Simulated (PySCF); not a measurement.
Here is a job for PySCF.
```python
from pyscf import gto, scf

mol = gto.Mole()
mol.atom = '''
    C     1.89220437   -0.00750394   -0.14222881
    C     0.41896340   -0.09370374   -0.07917622
    C    -0.57202078   -0.91914544   -0.43436278
    C    -1.53191376    0.07635709    0.15155847
    O    -0.38553319    0.88752287    0.48798788
    H     2.19108896    0.88056737   -0.69765491
    H     2.30515830    0.07226135    0.86256338
    H     2.29036772   -0.89285445   -0.63001465
    H    -0.67679462   -1.86528358   -0.91687070
    H    -2.19251385    0.59580521   -0.54215068
    H    -2.07644031   -0.22670273    1.04548061
'''
mol.basis = 'sto-3g'
mol.verbose = 4
mol.max_memory = 1800
mol.build()

mf = scf.RHF(mol)
mf = mf.density_fit(auxbasis='def2-universal-jkfit')
mf.kernel()
```

Q: What does this run give for the Mulliken (on the basis functions themselves) charges in atom order, number of basis functions, dipole moment, HOMO-LUMO gap, nuclear repulsion energy?

A: 
```
Quantity                                                                                                                                                             Value
------------------------------------------------------------------  ------------------------------------------------------------------------------------------------------
Mulliken (on the basis functions themselves) charges in atom order  C1 -0.20, C2 0.14, C3 -0.14, C4 0.00, O5 -0.24, H6 0.08, H7 0.08, H8 0.08, H9 0.07, H10 0.07, H11 0.07
number of basis functions                                                                                                                                               31
dipole moment                                                                                                                                                       1.06 D
HOMO-LUMO gap                                                                                                                                                     15.66 eV
nuclear repulsion energy                                                                                                                                       170.8555 Eh
```
